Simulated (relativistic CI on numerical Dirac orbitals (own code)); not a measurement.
## Energy levels of Mt⁵¹⁺

Calculated at this level of theory: Dirac-Coulomb-Breit CI, orbitals from a KLI potential per configuration, model QED (radiative potential, 1s self-energy scaled to tabulated hydrogen-like ionisation energies), unscaled Slater integrals (own radial code, finite nucleus).

CI space (outside the closed core [Ar] 3d10): 4s2 4p6 4d10 4f12, 4s2 4p6 4d9 4f13, 4s2 4p6 4d10 4f11 5s, 4s2 4p6 4d8 4f14, 4s2 4p6 4d10 4f10 5s2, 4s2 4p5 4d10 4f13, 4s2 4p6 4d10 4f11 5p, 4s2 4p6 4d10 4f10 5s 5p, 4s2 4p6 4d9 4f12 5s, 4s2 4p6 4d10 4f11 5d, 4s2 4p6 4d9 4f11 5s2, 4s2 4p4 4d10 4f14, 4s2 4p6 4d10 4f10 5s 5d, 4s2 4p6 4d10 4f10 5p2, 4s2 4p6 4d8 4f13 5s, 4s 4p6 4d10 4f13, 4s2 4p6 4d10 4f11 5f, 4s2 4p6 4d9 4f12 5p, 4s2 4p5 4d9 4f14, 4s2 4p6 4d10 4f11 6s, 4s2 4p6 4d10 4f11 5g, 4s2 4p6 4d8 4f13 5d, 4s2 4p5 4d10 4f11 5s2, 4s2 4p5 4d10 4f12 5s, 4p6 4d10 4f14, 4s2 4p6 4d10 4f11 6d, 4s 4p6 4d9 4f14, 4s2 4p6 4d10 4f11 7s, 4s2 4p4 4d10 4f13 5s, 4s 4p5 4d10 4f14, 4s 4p6 4d10 4f12 5s, 4s 4p5 4d10 4f13 5s, 4p6 4d10 4f13 5s, 4s 4p6 4d10 4f12 6s, 4p6 4d10 4f13 5p. Levels of other configurations are missing.

The lowest level is 4s2 4p6 4d10 4f12 3H_6, with 92 % of that term; Hund's rules for 4s2 4p6 4d10 4f12 give 3H with J = 6, in agreement.

```csv
No.,Configuration,Term,J,E (eV),%,Landé g,jj configuration (%)
1,4s2 4p6 4d10 4f12,3H,6,0.000,92,1.145,4f7/2^6 (99)
2,4s2 4p6 4d10 4f12,3F,4,1.969,60,1.134,4f7/2^6 (100)
3,4s2 4p6 4d10 4f12,1D,2,9.886,53,1.076,4f7/2^6 (99)
4,4s2 4p6 4d10 4f12,3P,0,22.745,56,,4f7/2^6 (98)
5,4s2 4p6 4d10 4f12,3H,5,31.837,100,1.024,4f5/2^5 4f7/2^7 (100)
6,4s2 4p6 4d10 4f12,1G,4,34.429,38,1.032,4f5/2^5 4f7/2^7 (100)
7,4s2 4p6 4d10 4f12,3F,3,35.152,100,1.074,4f5/2^5 4f7/2^7 (100)
8,4s2 4p6 4d10 4f12,3P,2,42.144,57,1.148,4f5/2^5 4f7/2^7 (97)
9,4s2 4p6 4d10 4f12,1I,6,43.717,92,1.003,4f5/2^5 4f7/2^7 (99)
10,4s2 4p6 4d10 4f12,3P,1,46.900,100,1.492,4f5/2^5 4f7/2^7 (100)
11,4s2 4p6 4d10 4f12,3H,4,65.957,71,0.857,4f5/2^4 4f7/2^8 (100)
12,4s2 4p6 4d10 4f12,1D,2,72.692,43,0.915,4f5/2^4 4f7/2^8 (98)
13,4s2 4p6 4d10 4f12,1S,0,89.040,56,,4f5/2^4 4f7/2^8 (98)
14,4f11(4I°) 5s,5I°,8,413.603,76,1.210,4f7/2^5 5s (97)
15,4f11(4I°) 5s,3I°,7,416.408,55,1.103,4f7/2^5 5s (98)
16,4f11(2G°) 5s,3G°,5,419.829,46,1.232,4f7/2^5 5s (99)
17,4f11(4F°) 5s,3F°,4,421.416,25,1.046,4f7/2^5 5s (99)
18,4f11(2H°) 5s,3H°,6,422.196,49,1.210,4f7/2^5 5s (98)
19,4f11(2P°) 5s,3P°,2,423.964,40,1.393,4f7/2^5 5s (99)
20,4f11(4G°) 5s,3G°,5,424.035,28,1.059,4f7/2^5 5s (97)
21,4f11(2D°) 5s,3D°,1,424.712,41,0.920,4f7/2^5 5s (99)
22,4f11(2D°) 5s,3D°,3,431.192,61,1.296,4f7/2^5 5s (96)
23,4f11(2D°) 5s,3D°,2,432.211,35,1.012,4f7/2^5 5s (96)
24,4f11(2F°) 5s,3F°,4,435.109,50,1.259,4f7/2^5 5s (95)
25,4f11(2F°) 5s,1F°,3,436.428,27,1.034,4f7/2^5 5s (95)
26,4f11(4I°) 5s,5I°,7,445.689,72,1.149,4f5/2^5 4f7/2^6 5s (98)
27,4f11(4I°) 5s,5I°,6,446.813,50,1.030,4f5/2^5 4f7/2^6 5s (98)
28,4f11(4F°) 5s,5F°,5,451.337,38,1.145,4f5/2^5 4f7/2^6 5s (99)
29,4f11(2H°) 5s,3H°,4,451.553,32,0.996,4f5/2^5 4f7/2^6 5s (99)
30,4f11(4G°) 5s,5G°,6,452.589,37,1.185,4f5/2^5 4f7/2^6 5s (98)
31,4f11(4F°) 5s,5F°,4,453.737,30,1.150,4f5/2^5 4f7/2^6 5s (99)
32,4f11(4S°) 5s,5S°,2,453.960,49,1.511,4f5/2^5 4f7/2^6 5s (99)
33,4f11(2G°) 5s,3G°,3,453.978,34,1.019,4f5/2^5 4f7/2^6 5s (99)
34,4f11(2K°) 5s,3K°,8,453.986,55,1.117,4f5/2^5 4f7/2^6 5s (96)
35,4f11(2H°) 5s,1H°,5,454.007,26,1.063,4f5/2^5 4f7/2^6 5s (97)
36,4f11(2K°) 5s,3K°,7,455.174,30,1.002,4f5/2^5 4f7/2^6 5s (97)
37,4f11(4S°) 5s,3S°,1,455.502,44,1.095,4f5/2^5 4f7/2^6 5s (99)
38,4f11(4G°) 5s,5G°,5,456.795,43,1.212,4f5/2^5 4f7/2^6 5s (97)
39,4f11(2D°) 5s,3D°,3,457.935,52,1.264,4f5/2^5 4f7/2^6 5s (98)
40,4f11(4G°) 5s,3G°,4,458.161,34,1.098,4f5/2^5 4f7/2^6 5s (98)
41,4f11(2D°) 5s,1D°,2,458.933,39,0.993,4f5/2^5 4f7/2^6 5s (98)
42,4f11(2P°) 5s,3P°,0,459.115,76,,4f5/2^5 4f7/2^6 5s (100)
43,4f11(2P°) 5s,3P°,1,460.080,46,1.297,4f5/2^5 4f7/2^6 5s (99)
44,4f11(2I°) 5s,3I°,7,460.576,71,1.094,4f5/2^5 4f7/2^6 5s (99)
45,4f11(2I°) 5s,3I°,6,460.612,56,1.009,4f5/2^5 4f7/2^6 5s (99)
```

Energies count from the lowest computed level; ° marks odd parity. Percentages are summed over parent terms; the parents shown are those of the largest component, closed shells are left out there. Filled j subshells are mostly left out of the jj labels.

The mean weight of the leading LS term, summed over parents, in these 45 levels is 53 %, and that of the leading jj configuration (from the same eigenvectors) 98 %, so jj coupling describes them better and the LS labels are nominal.

At this charge energies of transitions that change n are usually good to better than 1 %, and those within a shell (Δn = 0) to a few per cent.

LS names give the leading component of a level, which can be under half, so a name can repeat, a term be missing and a line seem to break the LS rules.

Run time: the calculation behind this needed 18 s (wall time) on one thread (processor not recorded).
